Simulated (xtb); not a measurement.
C60H122, SMILES CCCCCCCCCCCCCCCCCCCCCCCCCCCCCCCCCCCCCCCCCCCCCCCCCCCCCCCCCCCC. All values are semi-empirical tight-binding results from xtb (GFN2-xTB unless named), good for trends rather than for accurate numbers. Geometry: GFN2-xTB. The values are those of a single conformer.

Computed properties:
```json
{
 "orbital_gap": "11.43 eV",
 "dipole_moment": "0.17 D",
 "zero_point_energy": "1075.7 kcal/mol",
 "G − E(el) at 298.15 K (modified RRHO)": "1007.0 kcal/mol",
 "static polarisability (D4 model)": "705.1 bohr³",
 "solvation energy, GFN2-xTB/ALPB(water)": "-2.6 kcal/mol",
 "solvation energy, GFN2-xTB/ALPB(acetone)": "-36.4 kcal/mol"
}
```

Computed IR lines (harmonic; lines under 4 % of the strongest left out, lines within 3 cm⁻¹ merged):
ν (cm⁻¹): 754 (w), 762 (w), 2947 (w), 2951 (w), 2954 (m), 2957 (m), 2960 (w), 2965 (m), 2968 (m), 2971 (m), 2975 (m), 2978 (m), 2981 (vs), 2984 (vs), 2987 (s), 2990 (s), 2994 (s), 2998 (m), 3002 (s), 3006 (m), 3010 (m), 3019 (m), 3026 (m), 3029 (m), 3033 (w), 3036 (w), 3047 (w) (against the strongest line: vs over 80 %, s over 45 %, m over 15 %, w over 4 %, vw less)
